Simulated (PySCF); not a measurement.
This PySCF input asks for the NMR shieldings of `C=N[B@H-]([NH3+])C(=C)C(F)F`, C$_{4}$H$_{9}$BF$_{2}$N$_{2}$; the geometry comes from GFN2-xTB.

```python
import basis_set_exchange as bse
import numpy as np
from pyscf import gto, dft
from pyscf.prop import nmr

atoms = """
C    -1.822212    0.147123    1.947070
N    -1.727361    0.049941    0.709617
B    -0.637545    0.501649   -0.190797
N    -1.096127   -0.196122   -1.632097
C     0.836130   -0.098509    0.114320
C     1.121864   -1.050949    0.989689
C     1.948640    0.534881   -0.671873
F     3.138216   -0.114122   -0.583243
F     1.655509    0.540724   -2.018236
H    -2.713589   -0.229158    2.447863
H    -1.069741    0.597258    2.611619
H    -0.635905    1.678029   -0.380160
H    -2.038694    0.116658   -1.838346
H    -1.099430   -1.201656   -1.495524
H    -0.454059    0.057750   -2.376889
H     0.340256   -1.506768    1.573618
H     2.125228   -1.405984    1.170850
H     2.120061    1.585572   -0.389140
"""
names = dict.fromkeys(["C", "N", "B", "F", "H"], "pcSseg-1")
basis = {el: gto.basis.parse(bse.get_basis(n, elements=[el], fmt="nwchem")) for el, n in names.items()}
mol = gto.M(atom=atoms, basis=basis, charge=0, verbose=0)
mf = dft.RKS(mol, xc="PBE0")
mf.grids.level = 2
mf.grids.alignment = dft.numint.BLKSIZE   # the property module wants whole blocks of grid points
mf.conv_tol = 1e-9
mf.kernel()

calc = nmr.RKS(mf)   # GIAO
C = mf.mo_coeff
Co = C[:, mf.mo_occ > 0]
resp = mf.gen_response(singlet=True, hermi=2)
def vind(x):   # induced exchange potential for any number of trial vectors
    d = np.einsum("pi,xij,qj->xpq", C, 2 * x.reshape(-1, C.shape[1], Co.shape[1]), Co, optimize=True)
    return np.einsum("xpq,pi,qj->xij", resp(d - d.transpose(0, 2, 1)), C, Co, optimize=True).ravel()
mo1, _ = nmr.rhf.solve_mo1(calc, with_cphf=vind)
sigma = calc.kernel(mo1)
for i, s in enumerate(sigma):   # ppm
    print("%2d %-2s %9.2f" % (i, mol.atom_pure_symbol(i), np.trace(s) / 3))
```

Question: What does it print?

Answer: 
```
 0 C      27.99
 1 N    -172.44
 2 B     111.49
 3 N     202.94
 4 C      28.72
 5 C      60.49
 6 C      60.21
 7 F     317.29
 8 F     310.53
 9 H      23.37
10 H      23.49
11 H      28.25
12 H      28.46
13 H      29.06
14 H      27.94
15 H      26.18
16 H      25.54
17 H      25.03
```

These numbers come from an equivalent density-fitted implementation of the same equations, which agrees with the script to about 0.01 ppm for H and up to a few tenths of a ppm for heavy atoms, so last digits may differ.

Size and cost of the density-fitted run: 198 basis functions, 78 s wall time on 1 thread of an Arm Neoverse N1, shared host; peak memory 0.87 GiB.
